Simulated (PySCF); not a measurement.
**Ac(III) with different ligands**

Computed with PySCF 2.14.0, PBE0, def2-SVP on the ligands, density fitting, scalar-relativistic core potentials, no spin-orbit coupling, vacuum. The metal has Stuttgart RSC 1997 with ECP60. Each complex is relaxed within the symmetry of a template of the same shape. Distances are means of the shortest metal–ligand contacts, charges and spins Mulliken's.

| complex | point group | M–first ligand (Å) | charge on M (e) | dipole (D) | HOMO–LUMO gap (eV) | strongest infrared band, degenerate modes summed (cm⁻¹) | unstable modes (below −25 cm⁻¹) |
| --- | --- | --- | --- | --- | --- | --- | --- |
| AcOCl | Cs | 1.951 | 0.78 | 8.03 | 4.28 | 777 | 0 |
| AcOF | Cs | 1.966 | 0.90 | 7.70 | 4.06 | 760 | 0 |

(1) What does the calculation give for AcSF?

One start shape was tried for each, so a minimum needn't be the lowest isomer.

## Answers

(1) point group: Cs, M–first ligand (Å): 2.506, charge on M (e): 0.73, dipole (D): 9.10, HOMO–LUMO gap (eV): 3.18, strongest infrared band, degenerate modes summed (cm⁻¹): 533, unstable modes (below −25 cm⁻¹): 0.
```xyz
3

Ac   -0.1563    0.0000   -0.4148
S     1.9446    0.0000    0.9517
F    -1.9110    0.0000    0.8548
```

Time and hardware: 9 timed runs behind this (inputs of 3 atoms) needed 9 to 60 s of wall time each (median 35 s), on 2 threads of various AMD EPYC, Arm Neoverse and Intel Xeon processors. The hosts were shared with other jobs.
